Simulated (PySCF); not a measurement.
# Atomic charges by several schemes

Species: C4H7P2Si (charge -1).
Z-matrix (Å and degrees, GFN2-xTB geometry), rows numbered from 1:
```
C 
C   1  1.5049
C   2  1.3739  1  122.01
P   3  1.7393  2  118.17  1   179.79
C   4  1.7449  3   94.35  2    -0.22
Si  5  1.8607  4  121.89  3   179.98
P   5  1.7454  4  116.51  3     0.30
H   1  1.0933  2  110.88  3   -61.69
H   1  1.0932  2  110.87  3    58.02
H   1  1.0896  2  110.17  3   178.25
H   3  1.0860  2  121.59  1    -0.06
H   6  1.4791  5  114.07  4   -73.67
H   6  1.4719  5  111.37  4   166.34
H   6  1.4753  5  112.95  4    46.26
```

Density: PBE0/pcSseg-1 (PySCF); schemes: Mulliken, IAO, Hirshfeld and ESP-fitted. Isolated species at its GFN2-xTB geometry, gas phase. GFN2-xTB frequencies show an imaginary mode (20i cm⁻¹), so this geometry is no minimum at that level. The pcSseg-1 basis has no diffuse functions, a weakness for an anion.

**Question.** At which atom do the 4 schemes differ most?

**Answer.** At C5: from -0.949 (Mulliken) to +0.041 e (ESP-fitted), 0.990 e apart.

**Question.** Do the Mulliken, IAO, Hirshfeld and ESP-fitted schemes agree on where the charge is lowest?

**Answer.** The schemes don't all agree: Mulliken C5 (-0.949); IAO C5 (-0.788); Hirshfeld C5 (-0.269); ESP-fitted P7 (-0.518).

**Question.** Tabulate the Mulliken, IAO, Hirshfeld and ESP-fitted charges.

**Answer.** In e:

| atom | environment | Mulliken | IAO | Hirshfeld | ESP-fitted |
| --- | --- | --- | --- | --- | --- |
| C1 | benzylic-type carbon | -0.154 | -0.410 | -0.140 | -0.489 |
| C2 | substituted aromatic carbon | -0.515 | -0.249 | -0.104 | +0.301 |
| C3 | aromatic CH carbon | -0.339 | -0.437 | -0.182 | -0.308 |
| P4 | phosphorus bonded to 2 C | +0.228 | +0.142 | -0.133 | -0.427 |
| C5 | substituted aromatic carbon | -0.949 | -0.788 | -0.269 | +0.041 |
| Si6 | SiH3 silicon | +0.595 | +0.595 | +0.219 | +0.339 |
| P7 | phosphorus bonded to 2 C | +0.255 | +0.126 | -0.127 | -0.518 |
| H8 | methyl hydrogen | +0.095 | +0.124 | +0.021 | +0.090 |
| H9 | methyl hydrogen | +0.094 | +0.124 | +0.021 | +0.088 |
| H10 | methyl hydrogen | +0.086 | +0.128 | +0.020 | +0.147 |
| H11 | aromatic hydrogen | +0.041 | +0.115 | +0.005 | +0.152 |
| H12 | Si–H hydrogen | -0.149 | -0.166 | -0.115 | -0.148 |
| H13 | Si–H hydrogen | -0.143 | -0.147 | -0.107 | -0.124 |
| H14 | Si–H hydrogen | -0.145 | -0.157 | -0.111 | -0.143 |

Mean size of the charges over all atoms: Mulliken 0.270 e, IAO 0.265 e, ESP-fitted 0.237 e, Hirshfeld 0.112 e. Each set sums to the total charge, -1, to within 0.001 e. The ESP scheme is a least-squares fit of atom-centred charges to the potential on four shells outside the van der Waals surface, with the total charge fixed. The Mulliken scheme counts on each atom the diagonal of the density matrix times the overlap matrix over that atom's basis functions.

**Question.** How closely do the schemes follow one another over all atoms?

**Answer.** Correlation coefficient and root-mean-square difference: Mulliken with IAO 0.94, 0.121 e; IAO with Hirshfeld 0.87, 0.233 e; Mulliken with Hirshfeld 0.77, 0.279 e; Hirshfeld with ESP-fitted 0.60, 0.224 e; IAO with ESP-fitted 0.29, 0.361 e; Mulliken with ESP-fitted -0.01, 0.452 e.

**Question.** How many electrons does the IAO scheme count on P7?

**Answer.** Z − q = 15 − (+0.126) = 14.874.

The run behind these numbers computed NMR shieldings as well. The run took 25 s on Arm Neoverse V1, one thread (shared host).
